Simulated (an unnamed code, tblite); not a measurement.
Forces on methyldiphenylsulfonium, `C[S+](c1ccccc1)c1ccccc1` at its PBE0-D4/def2-SVP geometry. Total charge 1; singlet.

The xTB rows come from tblite.

GFN2-xTB (tblite), largest force 1.04 eV/Å:

```xyz
27
positions Å, forces eV/Å
C    -2.385   -1.189   -0.023   -0.150   -0.381    0.239
S    -1.426    0.263   -0.477   -0.636    0.627   -0.535
C    -0.680    0.763    1.062    0.322    0.005    0.570
C     0.393    0.066    1.619   -0.059    0.138    0.050
C     0.907    0.509    2.834    0.011    0.064    0.063
C     0.354    1.624    3.467    0.043   -0.036   -0.012
C    -0.711    2.313    2.889    0.001    0.010   -0.030
C    -1.236    1.889    1.670    0.111   -0.007    0.144
C    -0.093   -0.348   -1.481    0.562   -0.314   -0.192
C     0.543    0.619   -2.264    0.124   -0.097   -0.055
C     1.611    0.232   -3.068    0.000   -0.025   -0.045
C     2.019   -1.102   -3.094   -0.008   -0.010   -0.003
C     1.363   -2.057   -2.318    0.020    0.029   -0.040
C     0.299   -1.687   -1.498    0.117    0.105   -0.111
H    -1.774   -1.899    0.548   -0.285    0.182   -0.165
H    -2.776   -1.634   -0.948    0.141    0.113    0.379
H    -3.214   -0.819    0.596    0.233   -0.216   -0.199
H     0.835   -0.794    1.112   -0.202    0.328    0.184
H     1.749   -0.018    3.287   -0.348    0.213   -0.181
H     0.767    1.966    4.418   -0.173   -0.153   -0.391
H    -1.133    3.190    3.383    0.177   -0.365   -0.198
H    -2.063    2.429    1.202    0.354   -0.284    0.173
H     0.209    1.659   -2.250    0.108   -0.467    0.052
H     2.119    0.976   -3.684   -0.200   -0.316    0.252
H     2.852   -1.402   -3.733   -0.343    0.121    0.273
H     1.678   -3.102   -2.348   -0.121    0.425    0.014
H    -0.208   -2.446   -0.899    0.199    0.311   -0.236
```

PBE-D4/def2-TZVP (unnamed code), largest force 0.17 eV/Å:

```
C -0.055 -0.135 0.033
S -0.025 0.154 -0.071
C 0.003 -0.036 -0.026
C 0.054 -0.128 -0.056
C 0.119 -0.074 0.066
C 0.064 0.057 0.140
C -0.063 0.120 0.081
C -0.126 0.104 -0.048
C -0.068 -0.040 0.027
C -0.025 0.157 -0.012
C 0.075 0.094 -0.080
C 0.124 -0.046 -0.089
C 0.050 -0.140 -0.017
C -0.041 -0.097 0.075
H -0.043 0.018 -0.026
H 0.015 0.009 0.046
H 0.032 -0.013 -0.019
H -0.025 0.043 0.015
H -0.037 0.021 -0.022
H -0.019 -0.017 -0.043
H 0.018 -0.039 -0.027
H 0.040 -0.033 0.011
H 0.002 -0.049 0.006
H -0.027 -0.033 0.027
H -0.040 0.012 0.028
H -0.013 0.044 0.002
H 0.010 0.046 -0.022
```

r2SCAN-D4/def2-TZVP (unnamed code), largest force 0.30 eV/Å:

```
C -0.130 -0.208 0.064
S 0.071 0.009 0.002
C 0.036 0.038 0.098
C 0.048 -0.093 -0.025
C 0.083 -0.050 0.047
C 0.044 0.048 0.094
C -0.038 0.079 0.063
C -0.090 0.092 -0.009
C 0.033 -0.060 -0.072
C 0.013 0.117 -0.027
C 0.053 0.058 -0.054
C 0.084 -0.032 -0.061
C 0.039 -0.091 -0.020
C -0.024 -0.087 0.045
H -0.162 0.187 -0.146
H 0.110 0.109 0.239
H 0.217 -0.086 -0.153
H -0.123 0.223 0.120
H -0.226 0.138 -0.125
H -0.112 -0.094 -0.257
H 0.113 -0.236 -0.139
H 0.222 -0.155 0.111
H 0.071 -0.278 0.009
H -0.142 -0.200 0.166
H -0.228 0.079 0.172
H -0.085 0.278 0.010
H 0.122 0.214 -0.153
```

Wall times with 27 atoms in the input: PBE-D4/def2-TZVP single point in the unnamed code, 30 s on 4 threads; r2SCAN-D4/def2-TZVP single point in the unnamed code, 50 s on 4 threads. They ran on Intel Xeon at 2.5 GHz. The times give a sense of scale, and aren't a controlled comparison. The hosts were shared, so the times are rough. The unnamed code was a development build.
